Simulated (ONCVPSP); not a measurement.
# Varying the ONCV potential for I

Base potential:

* Element: iodine (I)
* Generator: ONCVPSP 4.0.1
* Type: optimised norm-conserving Vanderbilt (ONCV)
* Functional: PBEsol
* Relativity: scalar-relativistic
* Frozen core: [Kr]
* Valence charge: 17
* Reference configuration: 4d10 5s2 5p5
* Partial waves: 5s: rc 1.45 bohr, ncon 3, nbas 8, qcut 3.5 1/bohr, 2 projectors, debl 0.7 Ha; 5p: rc 1.65 bohr, ncon 4, nbas 7, qcut 5.2 1/bohr, 3 projectors, debl 1.6 Ha; 4d: rc 1.35 bohr, ncon 3, nbas 7, qcut 14.2 1/bohr, 2 projectors, debl 2.3 Ha; f scattering state at 0.14 Ha: rc 1.65 bohr, ncon 5, nbas 8, qcut 6.6 1/bohr, 1 projector
* Local potential: polynomial inside 1.15 bohr (lpopt 3, dvloc0 0 Ha)
* Core correction: none

Cutoffs, loose and tight: the cutoffs (Ha) at which the residual kinetic energy of the hardest occupied pseudo-wave falls to 1 and 0.1 mHa per electron. They do not see the model core or the augmentation charge, which bear on the density cutoff. Test errors are all-electron minus pseudo excitation energies from the reference, over the configurations 4d10 5s2 5p4; 4d10 5s2 5p3; 4d10 5s2 5p2; 4d9 5s2 5p6. A dash means not determined; rows that change the core or the reference have their own tests.

A true bound ghost makes a file unfit for plane-wave use even where its test errors are small: the radial tests pick states by their node count and pass the ghost by.

```csv
change,outcome,"cutoff, loose","cutoff, tight",bound ghosts,GHOST(+) flags above zero,largest test error (meV)
base,generated,53 Ha,62 Ha,"s, p",none,-400
"local potential polynomial inside 1.00 bohr (lpopt 5, dvloc0 3 Ha)",generated,53 Ha,62 Ha,"s, p",p,-389
```

What comes out with this change to the base: p: rc 1.34?

outcome: failed: optimize: ERROR ps0norm > uunorm, code will stop. Cause: the continuity conditions at rc already need more norm inside rc than the all-electron wave has, so norm conservation cannot be met.

What comes out with this change to the base: core correction Teter function, fcfact 3.25, rcfact 1.35?

outcome: generated; cutoff, loose: 53 Ha; cutoff, tight: 62 Ha; bound ghosts: s, p; GHOST(+) flags above zero: none; largest test error (meV): -441.

Timing: 4 timed runs behind this (1 unconverged or failed) lasted 1 to 7.2 s of wall time each, on one thread (processor not recorded).
